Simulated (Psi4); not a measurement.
formaldehyde (CH2O), singlet, at a GFN2-xTB geometry.

Input for Psi4:
```
memory 2 GB

molecule {
0 1
  O    -0.03219574    0.01611315    0.66978750
  C     0.02502329   -0.01252352   -0.52057460
  H     0.02949294    0.89965871   -1.14088032
  H     0.07793327   -0.95342279   -1.09397208
}

set basis aug-cc-pvdz

energy('ccsd(t)')
print_variables()
```

Task: What does this run give for the nuclear repulsion energy, number of basis functions?

Result: 
| Quantity | Value |
|---|---|
| nuclear repulsion energy | 31.5501 Eh |
| number of basis functions | 64 |
